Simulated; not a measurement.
The same path of C₂H₉FSSi₂ (15 atoms, charge 0, multiplicity 1) was run twice with different band settings. Lost on the way: Si5–H14. Made: S6–H14.

Theory: RKS PBE-D4/STO-3G.

Relaxed end points:

```xyz
15
Properties=species:S:1:pos:R:3
C -0.049 -1.810 0.732
Si 0.634 -0.151 0.153
C 1.374 -0.337 -1.620
F 0.419 -0.586 -2.638
Si -0.956 1.456 0.202
S -1.642 1.727 2.213
H -0.456 -1.740 1.755
H -0.860 -2.162 0.073
H 0.738 -2.583 0.737
H 1.748 0.219 1.021
H 2.131 -1.170 -1.597
H 1.957 0.594 -1.864
H -0.428 2.711 -0.330
H -2.074 1.098 -0.669
H -2.557 2.683 1.860
```

```xyz
15
Properties=species:S:1:pos:R:3
C -0.202 -1.642 0.515
Si 0.495 0.012 -0.102
C 1.581 -0.410 -1.646
F 0.852 -0.756 -2.815
Si -1.153 1.572 -0.598
S -1.517 1.790 1.773
H -0.761 -1.535 1.462
H -0.894 -2.087 -0.220
H 0.598 -2.380 0.698
H 1.491 0.387 0.909
H 2.279 -1.254 -1.380
H 2.249 0.469 -1.869
H -0.143 2.674 -0.436
H -2.195 0.611 1.977
H -2.701 2.498 1.758
```

Common settings: movable images 7; climbing image yes; spring 5.0 eV/Å²; optimiser quadratic models (default); start path through a guess of the saddle point; end points relaxed.

| run | force threshold | iteration limit |
| --- | --- | --- |
| 1 | 0.05 eV/Å | 40 |
| 2 | 0.5 eV/Å | 49 |

(1) What does each run give, and how far can it be trusted?

## Answers

(1) Run 1: converged after 20 iterations, highest image 3.255 eV above the first end. Neighbouring images differ by up to 1.9 eV, so the band resolves the path poorly. A vibrational analysis at the climbing image gives one clearly imaginary mode, 749i cm⁻¹: a first-order saddle point.
Run 2: converged after 5 iterations, highest image 3.340 eV above the first end. The threshold of 0.5 eV/Å is loose, so the images may lie well off the minimum-energy path. Neighbouring images differ by up to 1.8 eV, so the band resolves the path poorly. The order of the stationary point at the top wasn't checked.
The orbitals stay closed-shell, which can raise the energy where a bond breaks towards radicals; this wasn't checked here. Limits of this set-up: minimal basis.

Wall time of the runs: PBE-D4/STO-3G relaxation (2 runs, 15 atoms), 45 to 75 s each; PBE-D4/STO-3G vibrational analysis, 3.6 min; PBE-D4/STO-3G path search (2 runs, 15 atoms), 2.4 to 7.8 min each. They ran on one thread of Arm Neoverse V2. Launch command: `dft run input.yaml --threads 1 --pin off --max-ram 2048MiB --backend cpu --events-out ev --progress --plain --runs-dir out`. This isn't a like-for-like benchmark. The hosts were shared, so the times are rough. The program was a development build.
